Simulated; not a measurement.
Results of a calculation; reference values are marked as such.
All-electron atom: Ga+ in [Ne] 3s2 3p5.75 3d10 4s2 5s0.25 (fractional occupations, a model configuration). Code: a radial shooting solver on a logarithmic mesh with Libxc functionals. Model: Dirac Kohn-Sham, Wu-Cohen GGA, spin-unpolarised, spherical densities, finite nucleus; open shells fill j = l - 1/2 first; Fermi nuclear charge, rms radius 3.9973 fm.

Unscreened Slater integrals over Kohn-Sham orbitals (eV). Large and small components are both included. Empty in this configuration: 4p1/2.

| integral | value |
|---|---|
| F0(5s1/2,5s1/2) | 4.0746 |
| F0(5s1/2,4s1/2) | 5.1873 |
| G0(5s1/2,4s1/2) | 0.28447 |
| F0(5s1/2,3d5/2) | 5.5463 |
| G2(5s1/2,3d5/2) | 0.16217 |
| F0(5s1/2,3d3/2) | 5.5478 |
| G2(5s1/2,3d3/2) | 0.16056 |
| F0(5s1/2,4p1/2) | 5.0465 |
| G1(5s1/2,4p1/2) | 0.55473 |
| F0(4s1/2,4s1/2) | 11.451 |
| F0(4s1/2,3d5/2) | 14.558 |
| G2(4s1/2,3d5/2) | 1.5230 |
| F0(4s1/2,3d3/2) | 14.570 |
| G2(4s1/2,3d3/2) | 1.5003 |
| F0(4s1/2,4p1/2) | 10.100 |
| G1(4s1/2,4p1/2) | 6.5414 |
| F0(3d5/2,3d5/2) | 31.818 |
| F2(3d5/2,3d5/2) | 14.665 |
| F4(3d5/2,3d5/2) | 9.1133 |
| F0(3d5/2,3d3/2) | 31.931 |
| F2(3d5/2,3d3/2) | 14.718 |
| G2(3d5/2,3d3/2) | 14.698 |
| G4(3d5/2,3d3/2) | 9.1348 |
| F0(3d5/2,4p1/2) | 11.950 |
| G3(3d5/2,4p1/2) | 0.79022 |
| F0(3d3/2,3d3/2) | 32.044 |
| F2(3d3/2,3d3/2) | 14.771 |
| F0(3d3/2,4p1/2) | 11.957 |
| G1(3d3/2,4p1/2) | 0.93461 |
| F0(4p1/2,4p1/2) | 9.1551 |

Run time: the calculation behind this needed 0.12 s of wall time on one thread of Arm Neoverse V2. The host was shared, so the time is rough.
